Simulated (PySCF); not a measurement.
A side-by-side comparison of computed properties.

First species: 2-ethylthiophene, C6H8S.
Atom-mapped SMILES: `[CH3:1][CH2:2][c:3]1[cH:4][cH:5][cH:6][s:7]1` (hydrogens: H8, H9, H10 on C1; H11, H12 on C2; H13 on C4; H14 on C5; H15 on C6)

Second species: C₂H₁₁NSi₂.
Atom-mapped SMILES: `[NH2:1][SiH2:2][CH2:3][CH2:4][SiH3:5]` (hydrogens: H6, H7 on N1; H8, H9 on Si2; H10, H11 on C3; H12, H13 on C4; H14, H15, H16 on Si5)

Levels: CAM-B3LYP/def2-SVPD for dipole moment, HOMO energy, LUMO energy, HOMO–LUMO gap, static isotropic polarisability and electronic spatial extent ⟨r²⟩ about the centre of nuclear charge; TDDFT CAM-B3LYP/def2-SVPD for lowest singlet excitation; TDA CAM-B3LYP/def2-SVPD for lowest triplet excitation (Tamm–Dancoff); GFN2-xTB for rotational constant A and rotational constant C. Geometries: GFN2-xTB. Each structure is a single optimised conformer of the isolated species, non-relativistic unless stated; the electronic structure was computed with PySCF and density fitting.

Dipoles, sizes and rotational constants follow the conformer. The torsions of the flexible species, by atom-mapped SMILES:
- `[CH3:1][CH2:2][c:3]1[cH:4][cH:5][cH:6][s:7]1`: C1–C2–C3–C4 107°
- `[NH2:1][SiH2:2][CH2:3][CH2:4][SiH3:5]`: N1–Si2–C3–C4 -167°, Si2–C3–C4–Si5 -69°, H–N1–Si2–C3 47°, H–N1–Si2–C3 -175°

Values for the first species:

- Dipole moment: 0.72 D
- HOMO energy: -7.82 eV
- LUMO energy: 0.71 eV
- HOMO–LUMO gap: 8.53 eV
- Lowest singlet excitation: 5.61 eV
- Lowest triplet excitation (Tamm–Dancoff): 3.70 eV
- Static isotropic polarisability: 85.9 au
- Electronic spatial extent ⟨r²⟩ about the centre of nuclear charge: 915 bohr²
- Rotational constant A: 4.429 GHz
- Rotational constant C: 1.382 GHz

(1) Estimate the same properties for the second species, and the change in each.

## Answers

(1) 
```json
{"property": "dipole moment", "first": "0.72 D", "second": "1.53 D", "second less first": "+0.81 D"}
{"property": "HOMO energy", "first": "-7.82 eV", "second": "-8.75 eV", "second less first": "-0.93 eV"}
{"property": "LUMO energy", "first": "0.71 eV", "second": "1.06 eV", "second less first": "+0.35 eV"}
{"property": "HOMO–LUMO gap", "first": "8.53 eV", "second": "9.81 eV", "second less first": "+1.28 eV"}
{"property": "lowest singlet excitation", "first": "5.61 eV", "second": "6.37 eV", "second less first": "+0.76 eV"}
{"property": "lowest triplet excitation (Tamm–Dancoff)", "first": "3.70 eV", "second": "6.02 eV", "second less first": "+2.32 eV"}
{"property": "static isotropic polarisability", "first": "85.9 au", "second": "85.8 au", "second less first": "-0.1 au"}
{"property": "electronic spatial extent ⟨r²⟩ about the centre of nuclear charge", "first": "915 bohr²", "second": "1071 bohr²", "second less first": "+156 bohr²"}
{"property": "rotational constant A", "first": "4.429 GHz", "second": "7.423 GHz", "second less first": "+2.994 GHz"}
{"property": "rotational constant C", "first": "1.382 GHz", "second": "1.146 GHz", "second less first": "-0.236 GHz"}
```

On the first: The 8 singlets span 5.61 to 7.27 eV, and their oscillator strengths add up to 0.25. S1 lies 2.92 eV below the HOMO–LUMO gap; its leading configuration is HOMO→LUMO, weight 0.94.

On the second: In atomic units the dipole is 0.60 e·bohr (1 au = 2.5417 D). The vertical singlet–triplet gap S1 − T1 is 0.35 eV (TDDFT singlet less Tamm–Dancoff triplet; S1: HOMO→LUMO, weight 0.85; T1: HOMO→LUMO, weight 0.83).

Of two timed runs behind this (TDDFT CAM-B3LYP/def2-SVPD; inputs of 15 to 16 atoms), the shorter took 44 s of wall time and the longer 47 s, on one thread of Intel Xeon at 2.7 GHz (where recorded). Some hosts were shared with other jobs, which can slow a run.
